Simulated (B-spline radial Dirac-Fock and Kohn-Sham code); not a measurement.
Model: Dirac-Fock (average of configuration) total-energy differences with a finite nucleus, the Breit interaction including its frequency dependence, and self-energy and vacuum-polarisation corrections. Program: a B-spline atomic structure program. Free neutral atoms.

Question: Order these X-ray lines by photon energy, lowest first.
A. Sm Lℓ
B. La Lβ1
C. Nd Lβ15
D. Eu Lγ1
E. Tl Lβ6
F. Ga Kα1

Answer: A (4987.6 eV), B (5041.7 eV), C (6084.8 eV), D (7472.3 eV), F (9250.9 eV), E (11802.5 eV).

Question: Order these X-ray lines by photon energy, lowest first.
A. Ir Mγ
B. Th Mγ
C. Nb Lβ7
D. I Lα1
E. K Kα1
F. Cd Lγ5

Answer: A (2257.5 eV), C (2371.4 eV), E (3313.7 eV), B (3372.4 eV), F (3612.0 eV), D (3938.5 eV).

Values without a named source are computed, but for edge energies of neutral atoms, which are taken from tables.
